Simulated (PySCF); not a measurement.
Peak assignment

Structure with atom numbers: `[CH2:1]=[CH:2][C:3]([O:4][CH2:5][F:6])=[C:7]([F:8])[F:9]`. Each H is labelled by its parent atom. Ha(C1) is cis to C3; Hb(C1) is trans to C3.

Relativity neglected, isolated molecule, averaged over atoms made equivalent by symmetry, fast rotation or ring inversion, one conformer. PBE0/pcSseg-1 with gauge-including orbitals; structure optimised with GFN2-xTB; PySCF.

Chemical shifts δ = σref − σ; 13C (σref 186.93) and 1H (σref 31.72) vs TMS, all at this level.

Task: Assign these signals to the numbered atoms. 13C{1H} NMR (computed): δ 165.4 (C), 132.5 (CH), 122.7 (C), 121.7 (CH2), 103.2 (CH2).

Result: 
165.4 → C7, β carbon of an enol-ether or enamine type C=C
132.5 → C2, alkene CH: the olefinic region
122.7 → C3, alkene carbon bearing oxygen: as expected for a trigonal carbon in a double bond
121.7 → C1, terminal =CH2 carbon: an sp2 carbon of a C=C bond
103.2 → C5, sp3 CH2 bonded to F and O: 2 electronegative neighbours deshield it

C3 and C1 lie closer than the usual error of such a calculation, so a measured spectrum could show them in the other order.

Task: Assign these signals to the numbered atoms. 1H NMR (300 MHz, computed): δ 6.58 (m, 1H), 6.05 (m, 2H), 6.02 (m, 1H), 5.65 (m, 1H).

Result: 
6.58 → H(C2), hydrogen on an alkene CH: olefinic region
6.05 → H(C5), hydrogen on an sp3 CH2 bonded to F and O: its carbon carries F and O, which withdraws density
6.02 → Ha(C1), hydrogen on a terminal =CH2 carbon: olefinic region
5.65 → Hb(C1), hydrogen on a terminal =CH2 carbon

H(C5) and Ha(C1) lie closer than the usual error of such a calculation, so a measured spectrum could show them in the other order.

Splittings by 19F in the carbon and heteronuclear signals aren't shown, as no couplings were computed. Shifts are as computed. Against solution values, carbons near 30 ppm lie about +3 ppm off and those near 130 ppm about +5 ppm. Of 1211 compounds with measured shifts, 218 miss one by over three times the rms of a fit or turn the order of signals round; such compounds aren't used in these exercises. No couplings were computed; multiplicities are counted from neighbouring protons, with m where these are inequivalent, close in shift, in a saturated or five-membered ring or joined by F or P, and br s for small geminal =CH2 splittings.

The PBE0/pcSseg-1 NMR shielding run behind this (14 atoms in its input) took 55 s of wall time on one thread of Arm Neoverse N1, with a peak memory of 0.8 GiB. The host was shared with other jobs.
